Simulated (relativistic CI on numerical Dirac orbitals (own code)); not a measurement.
Inner-shell lines of Ts88+

These numbers are calculated, not measured: Dirac-Coulomb-Breit CI, orbitals from a KLI potential per configuration, model QED (radiative potential, 1s self-energy scaled to tabulated hydrogen-like ionisation energies up to Z = 110 and extrapolated), valence Slater integrals scaled by 0.85 (own radial code, finite nucleus).

CI space (outside the closed core 1s2 2s2 3s2 3p6 3d10): 2p⁶4s, 2p⁵4s², 2p⁵4s4d, 2p⁵4s5s, 2p⁵4p4d, 2p⁶4p, 2p⁵4s4p. Levels of other configurations are missing.

The table holds the strongest lines. The upper levels have an inner-shell vacancy. Auger decay, open to those above the ionisation limit, is not computed, and radiative decays to configurations outside the model are missing too. Absolute energies can be off by a few tenths of a per cent, and at this charge the scaling can make term splittings too narrow, so close lines can change order. LS names give the leading component, which can be well under half, for lower levels too. Brackets number the levels in order of energy.

| λ (Å) | Upper | Lower | A (s⁻¹) | gA (s⁻¹) |
| --- | --- | --- | --- | --- |
| 0.417036 | 2p⁵4p4d ²D5/2 [61] | 2p⁶4p ²P°3/2 [3] | 4.08e+14 | 2.45e+15 |
| 0.41693 | 2p⁵4p4d ²P3/2 [63] | 2p⁶4p ²P°3/2 [3] | 5.45e+14 | 2.18e+15 |
| 0.416896 | 2p⁵4p4d ²P1/2 [44] | 2p⁶4p ²P°1/2 [2] | 4.88e+15 | 9.77e+15 |
| 0.416843 | 2p⁵4p4d ²P1/2 [64] | 2p⁶4p ²P°3/2 [3] | 1.14e+15 | 2.27e+15 |
| 0.416834 | 2p⁵4p4d ²D3/2 [45] | 2p⁶4p ²P°1/2 [2] | 4.79e+15 | 1.91e+16 |
| 0.416818 | 2p⁵4s4d ²P°3/2 [36] | 2p⁶4s ²S1/2 [1] | 4.59e+15 | 1.84e+16 |
| 0.416782 | 2p⁵4p4d ²D5/2 [66] | 2p⁶4p ²P°3/2 [3] | 3.51e+15 | 2.11e+16 |
| 0.416718 | 2p⁵4s4d ²P°1/2 [37] | 2p⁶4s ²S1/2 [1] | 4.88e+15 | 9.77e+15 |
| 0.416592 | 2p⁵4p4d ²D5/2 [68] | 2p⁶4p ²P°3/2 [3] | 9.77e+14 | 5.86e+15 |
| 0.41659 | 2p⁵4p4d ²P3/2 [69] | 2p⁶4p ²P°3/2 [3] | 6.75e+14 | 2.70e+15 |
| 0.416574 | 2p⁵4p4d ²P3/2 [70] | 2p⁶4p ²P°3/2 [3] | 3.58e+15 | 1.43e+16 |
| 0.416536 | 2p⁵4p4d ²S1/2 [71] | 2p⁶4p ²P°3/2 [3] | 3.77e+15 | 7.54e+15 |
| 0.285537 | 2p⁵4p4d ²D3/2 [90] | 2p⁶4p ²P°1/2 [2] | 3.72e+15 | 1.49e+16 |
| 0.285452 | 2p⁵4s4d ⁴D°1/2 [86] | 2p⁶4s ²S1/2 [1] | 4.21e+15 | 8.42e+15 |
| 0.28542 | 2p⁵4p4d ²P1/2 [93] | 2p⁶4p ²P°1/2 [2] | 4.07e+15 | 8.15e+15 |
| 0.285402 | 2p⁵4s4d ²P°3/2 [88] | 2p⁶4s ²S1/2 [1] | 4.07e+15 | 1.63e+16 |
| 0.285393 | 2p⁵4p4d ⁴D3/2 [102] | 2p⁶4p ²P°3/2 [3] | 1.40e+15 | 5.61e+15 |
| 0.285358 | 2p⁵4p4d ⁴D3/2 [105] | 2p⁶4p ²P°3/2 [3] | 2.68e+15 | 1.07e+16 |
| 0.285337 | 2p⁵4p4d ⁴P1/2 [106] | 2p⁶4p ²P°3/2 [3] | 3.88e+15 | 7.76e+15 |
| 0.28533 | 2p⁵4p4d ²D5/2 [107] | 2p⁶4p ²P°3/2 [3] | 3.83e+15 | 2.30e+16 |

Timing: the calculation behind this took 0.43 s of wall time on one thread (processor not recorded).
